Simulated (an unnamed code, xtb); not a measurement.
**Relative energy of two structures of GaNOS**

We compare X, `O=S=[N][Ga]`, a singlet, with Y, a singlet given by its coordinates. Both are isolated molecules in the gas phase, relaxed with PBE0-D3(BJ)/def2-SVP.

X (Å):

```yaml
atoms:
  - { symbol: Ga, position_ang: [1.2173, 1.1409, 1.9099] }
  - { symbol: N, position_ang: [0.7030, 0.2492, 0.2709] }
  - { symbol: O, position_ang: [-1.7724, 0.6555, -0.3104] }
  - { symbol: S, position_ang: [-0.4759, 0.0316, -0.6454] }
```

Y (Å):

```xyz
4

Ga   -0.8069    0.4193   -1.1059
N     1.1802    0.2301    0.7807
O     0.7093    1.2671    0.3116
S     0.9805   -1.1500   -0.1822
```

Close contacts (Å): Ga1–O3 2.24, Ga1–S4 2.55, N2–O3 1.23, N2–S4 1.69.

Question: Estimate E(Y) − E(X) at the level CCSD(T)/def2-TZVPP.

Answer: Calculated at CCSD(T)/def2-TZVPP: E(Y) − E(X) = +1.257 eV, so structure X lies lower.

How the difference moves with the method:

```json
{"level": "PBE0-D3(BJ)/def2-SVP", "geometry": "PBE0-D3(BJ)/def2-SVP", "E(Y) − E(X) (eV)": "+0.290", "departure from the last row (eV)": "−0.967", "job, with rough time for the two": "optimisation, 1.7 min"}
{"level": "HF/def2-TZVPP", "geometry": "PBE0-D3(BJ)/def2-SVP", "E(Y) − E(X) (eV)": "+1.261", "departure from the last row (eV)": "+0.004", "job, with rough time for the two": "part of the CCSD(T) run"}
{"level": "MP2/def2-TZVPP", "geometry": "PBE0-D3(BJ)/def2-SVP", "E(Y) − E(X) (eV)": "+1.677", "departure from the last row (eV)": "+0.420", "job, with rough time for the two": "part of the CCSD(T) run"}
{"level": "CCSD(T)/def2-TZVPP", "geometry": "PBE0-D3(BJ)/def2-SVP", "E(Y) − E(X) (eV)": "+1.257", "departure from the last row (eV)": "", "job, with rough time for the two": "single point, 2.7 min"}
```

None of the levels shown reverses the order. The largest departure from CCSD(T)/def2-TZVPP is that of PBE0-D3(BJ)/def2-SVP, 0.967 eV. Levels run at GFN2-xTB geometries aren't shown.

With harmonic frequencies from PBE0-D3(BJ)/def2-SVP (ideal gas, rigid rotor, one conformer each, 298.15 K, 1 atm): on the last row, ΔE + ΔZPE = +1.244, ΔH = +1.244, ΔG = +1.261 eV.

The T1 diagnostic of structure Y is large, so the coupled-cluster value is less sure. The correlated steps freeze 16 core orbitals; the filled d shell of Ga is correlated, in a basis made for valence electrons. Mirror images aren't counted in ΔG. Programs: unnamed code; the last row on 1 thread of Intel(R) Xeon(R) Processor @ 2.50GHz (Skylake/Cascade Lake) on a shared host.

Timing: 12 timed runs behind this (inputs of 4 atoms), on one thread of Intel Xeon at 2.5 GHz (Skylake/Cascade Lake). The machines were shared with other jobs. The unnamed code was a development build.
